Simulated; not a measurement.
Computed with an electronic-structure code on PBE0-D4/def2-TZVP structures; ΔE is electronic, products minus reactants. CCSD(T)/CBS adds triple-zeta CCSD(T) − MP2 to the extrapolated MP2 energy (def2 sets, frozen cores). DFT in def2-TZVPP. Each species was taken in one conformer, which may not be the lowest.

`[BH2][Al]1[SiH2][S]1` + `CCO` → `BOCC` + `[AlH]1[SiH2][S]1`  (cleavage of the B–Al bond)

| level | ΔE (kJ/mol) |
| --- | --- |
| LDA (SPW92) | -170.8 |
| HF/def2-SVP | -179.1 |

Task: What does CCSD(T)/CBS give? (Best estimate.)

Result: Computed: -166.8 kJ/mol. The listed levels differ from it by -4.0, -12.3 kJ/mol.

Largest T1 diagnostic among the species: 0.016.

At CCSD(T), def2-SVP lies −18.6 kJ/mol from the extrapolated value and def2-TZVPP −0.3 kJ/mol. From BLYP to BHLYP (50 % exact exchange), in def2-TZVPP and without D4, ΔE moves by −6.7 kJ/mol. Leaving LDA and LC-ωPBE aside and taking each functional with its dispersion term where it has one, the values, not all of them listed here, spread over 22.0 kJ/mol, from CAM-B3LYP-D4 to revPBE-D4. LDA lies −14.3 kJ/mol from PBE without D4.

CCSD(T)/CBS has its own doubt, a few kJ/mol and more with outer-core shells, so smaller differences from it don't rank the levels.

Wall-clock times of runs on species here (6 to 11 atoms): revPBE-D4/def2-TZVPP single point (4 runs), 1.4 to 2.5 s each; PBE0-D4/def2-TZVP vibrational analysis (4 runs), 59 s to 2 min each. They ran on 2 to 4 threads of Arm Neoverse V1 or Arm Neoverse V2 (where recorded). Some hosts were shared with other jobs. The program was a development build.
